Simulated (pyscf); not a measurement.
A first-order saddle from PySCF, ωB97X-D3(BJ)/def2-SVP:

```xyz
8

Ga    -0.3505     0.6078     1.2707
Cl    -0.7518     0.1527     3.3354
O     -0.1858    -0.9292     0.1373
Si    -0.0700     0.6033    -1.1749
H     -0.3629    -1.8698    -0.0092
H     -0.2366     2.0509    -1.5560
H      1.3376     0.2923    -1.5440
H     -1.0955    -0.0681    -2.0278
```
Charge 0, spin multiplicity 1.

Surface: singlet, charge 0. Lowest wavenumbers (cm⁻¹): 226i, 55, 111, 163, 258.

Q: Which two sides does it connect, and which bonds change?

A: `[Cl][Ga]` [singlet] + `[OH][SiH3]` <-> `[OH][Ga]([SiH3])[Cl]`, an insertion read from left to right: O–Si broken and Ga–O, Ga–Si formed. At CCSD(T)/def2-TZVPP + ΔMP2(QZVPP) it lies +117.2 kJ/mol from the left side and +119.2 kJ/mol from the right (each side as separated species at the lowest structures found; the product's keeps a small imaginary mode, 26i cm⁻¹, so it is not quite a minimum). On the reactant side the descent ends in a bound adduct, 41.9 kJ/mol under the separated species and 145.2 kJ/mol under the saddle at ωB97X-D3(BJ)/def2-TZVP. At ωB97X-D3(BJ)/def2-TZVP the barrier from the zero used here is 103.3 kJ/mol. One saddle was located; it need not be the lowest between these sides. The CCSD(T) − MP2 part came from the unnamed code, without density fitting, on the same reference. The frozen core leaves the outer d or s,p core shells of the metals and heavy elements correlated in the MP2 and CC values, and def2-TZVPP describes them poorly, which can shift differences by a few kcal/mol. Elements up to Kr have no core potential and no relativistic terms here.
